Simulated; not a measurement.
`C#CC=[Se]` + `CBO` → `CBOC=[Se]` + `C#C`  (substitution at a C–C bond)

Isolated molecules relaxed with PBE0-D4/def2-TZVP; ΔE leaves out vibrations. CCSD(T)/CBS is the MP2 limit (def2-TZVPP, def2-QZVPP) plus CCSD(T) − MP2 in def2-TZVPP, frozen cores. This one scheme is used for every species. Functionals use def2-TZVPP. For Se outer-core shells are correlated without core-valence functions, which leaves a few kJ/mol of doubt a bond. Scalar relativity is left out up to krypton. One conformer a species, not always the lowest.

`C#CC=[Se]`:

Cartesian coordinates in Å:
```
C 0.703 0.248 1.387
C 0.207 0.068 0.302
C -0.345 -0.135 -0.966
Se -2.021 -0.593 -1.268
H 1.125 0.403 2.352
H 0.331 0.007 -1.808
```

`CBO`:

```xyz
8

C    -0.186    0.088    0.985
B    -0.053   -0.206   -0.540
O     0.843    0.496   -1.278
H     0.488    0.872    1.336
H     0.002   -0.823    1.563
H    -1.216    0.377    1.225
H    -0.727   -1.044   -1.087
H     0.850    0.241   -2.204
```

`CBOC=[Se]`:

Z-matrix (Å, degrees):
```
C
B 1 1.550
H 1 1.094 2 109.8
H 1 1.097 2 108.2 3 115.0
H 1 1.090 2 115.4 3 -124.8
O 2 1.383 1 124.5 3 134.7
H 2 1.196 1 122.9 3 -41.4
C 6 1.323 2 130.6 1 22.5
Se 8 1.757 6 127.3 2 38.9
H 8 1.089 6 111.2 2 -144.9
```

`C#C`:

```xyz
4

C     0.024   -0.040    0.597
C    -0.024    0.040   -0.597
H     0.065   -0.111    1.658
H    -0.065    0.111   -1.658
```

```
    species  r2SCAN energy (Eh)
`C#CC=[Se]`         -2516.93179
      `CBO`          -141.21607
`CBOC=[Se]`         -2580.82009
      `C#C`           -77.30716
```

(1) Work out ΔE.

Largest T1 diagnostic among the species: 0.017.

Results:

(1) ΔE = (-2580.82009) + (-77.30716) − (-2516.93179) − (-141.21607) = 0.02061 Eh = +54.1 kJ/mol. CCSD(T)/CBS gives +48.2 kJ/mol.

In def2-TZVPP, CCSD(T) changes the Hartree–Fock value by +11.5 kJ/mol (the triples alone add +1.3 kJ/mol) and MP2 changes it by +18.4 kJ/mol. From PBE to PBE0 (25 % exact exchange), in def2-TZVPP and without D4, ΔE moves by −3.2 kJ/mol. The D4 term adds −5.5 kJ/mol with B3LYP and −3.1 kJ/mol with PBE0; it sums over pairs of atoms, weighted by their polarisabilities, and B3LYP, whose exchange is more repulsive, gets the larger term.

B3LYP here is the variant with VWN-RPA as its local correlation; programs differ in this.

Wall-clock times of runs on species here (4 to 10 atoms): PBE0-D4/def2-TZVPP single point (4 runs), 0.4 to 3.2 s each on 2 to 4 threads; CCSD(T)/def2-QZVPP single point, 10 s on 2 threads; PBE0-D4/def2-TZVP relaxation (4 runs), 2.4 to 34 s each on 2 to 4 threads; MP2/def2-QZVPP single point (3 runs), 9 to 29 s each on 2 to 4 threads; CCSD(T)/def2-TZVPP single point (4 runs), 1.1 s to 2.2 min each on 2 to 4 threads; PBE0-D4/def2-TZVP vibrational analysis (3 runs), 6 to 85 s each on 2 threads. They ran on Arm Neoverse V1 or Intel Xeon Platinum 8175M (where recorded). Some hosts were shared with other jobs. The program was a development build.
